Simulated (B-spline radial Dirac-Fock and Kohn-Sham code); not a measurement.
Auger decay of the 4p3/2 hole in Cf

System: the free californium atom, [Rn] 5f10 6d2 (an excited configuration).

Method: a relativistic independent-particle model: LDA orbitals of the hole state, radiative multipoles to third order, Auger rates from the Coulomb interaction with a continuum orbital, Dirac-Fock energies. Computed with a radial finite-basis atomic code. Kinetic energies are configuration averages from the vacuum level; the two-hole energies are estimated from single-hole states.

```tsv
transition	kinetic energy (eV)	width (meV)	share (%)
N3-N4O3	21.97	510	5.4
N3-N5O3	82.01	1410	15.0
N3-N4O5	154.3	294	3.1
N3-N5O4	201.2	1270	13.5
N3-N5O5	214.6	1510	16.1
N3-N5P1	288.6	234	2.5
N3-N5P2	314.2	210	2.2
N3-N7O1	330.7	249	2.6
N3-N6O3	479.8	539	5.7
N3-N7O3	495.7	653	6.9
```

Coster-Kronig rates are the weakest part of this model and often come out 1.5 to 2.5 times too large. The listed channels hold 73 % of the non-radiative rate. Summed by principal shells, of 9.41 eV in all: NNO 81.8 %, NNP 10.3 %, NOO 6.3 %, NOP 0.9 %, NNN 0.7 %.
